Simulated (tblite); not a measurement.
Species: C6H11NOSi2.
Numbering: `[N:1]#[C:2][Si@@H:3]1[CH2:4][C@@H:5]([CH2:6][SiH3:7])[CH:8]=[CH:9][O:10]1` (hydrogens: H11 on Si3; H12, H13 on C4; H14 on C5; H15, H16 on C6; H17, H18, H19 on Si7; H20 on C8; H21 on C9)

Computed geometry: GFN2-xTB, gas phase.

(1) What internal coordinates does the optimisation give?

## Answers

(1) 
| bond | length (Å) |
| --- | --- |
| N1≡C2 | 1.145 |
| C2–Si3 | 1.874 |
| Si3–C4 | 1.897 |
| C4–C5 | 1.537 |
| C5–C6 | 1.531 |
| C6–Si7 | 1.904 |
| C5–C8 | 1.507 |
| C8=C9 | 1.323 |
| C9–O10 | 1.359 |
| Si3–O10 | 1.632 |
| Si3–H11 | 1.454 |
| C4–H12 | 1.089 |
| C4–H13 | 1.092 |
| C5–H14 | 1.100 |
| C6–H15 | 1.093 |
| C6–H16 | 1.093 |
| Si7–H17, Si7–H18, Si7–H19 | 1.465 |
| C8–H20 | 1.079 |
| C9–H21 | 1.081 |

Bonds in one row agree within 0.01 Å and their mean is given. A selection of angles:
| angle | degrees |
| --- | --- |
| N1–C2–Si3 | 178.8 |
| C2–Si3–C4 | 108.2 |
| C2–Si3–O10 | 108.9 |
| C4–Si3–O10 | 104.9 |
| Si3–C4–C5 | 108.9 |
| C4–C5–C6 | 111.4 |
| C4–C5–C8 | 111.7 |
| C6–C5–C8 | 110.1 |
| C5–C6–Si7 | 115.2 |
| C5–C8–C9 | 125.4 |
| C8–C9–O10 | 125.3 |
| Si3–O10–C9 | 123.7 |

Torsions: C2–Si3–C4–C5 -78° (synclinal); Si3–C4–C5–C6 -174° (antiperiplanar); C4–C5–C6–Si7 -60° (synclinal); C4–C5–C8–C9 36° (synclinal); C5–C8–C9–O10 -1° (synperiplanar); C8–C9–O10–Si3 -11° (synperiplanar); C2–Si3–O10–C9 107° (anticlinal).

Si7 (SiH3 silicon) is tetrahedral (angles from 107.8° to 111.1°). The 3 C–Si bonds span 1.874 Å (C2–Si3, drawn single) to 1.904 Å (C6–Si7, drawn single), a spread of 0.030 Å. The 6-membered ring Si3–C4–C5–C8–C9–O10 has internal angles of 104.9° to 125.4°; it is puckered, 0.19 Å rms from its mean plane, widest ring torsion 50°. The C–C distances run from 1.323 Å (C8=C9, drawn double) to 1.537 Å (C4–C5, drawn single), a spread of 0.214 Å. Si3 (oxygen-bound silicon) is distorted tetrahedral (angles from 104.9° to 118.4°). Of the pairs four or more bonds apart, Si7···H12 is among the closest relative to their van der Waals radii: 2.86 Å, 87 % of the sum of Bondi's values.

Point group: C1 (no symmetry element, even within 0.4 Å). Its GFN2-xTB frequencies are all real (lowest 39 cm⁻¹). One conformer, not necessarily the lowest. 3 starts were optimised and ended at 0.00, 0.01 and 0.23 kcal/mol (GFN2-xTB); the lowest of these is shown.

Time: 2.5 s. Hardware: one thread, Arm Neoverse N1 (aarch64), on a shared host. That covers the optimisation of the geometry.
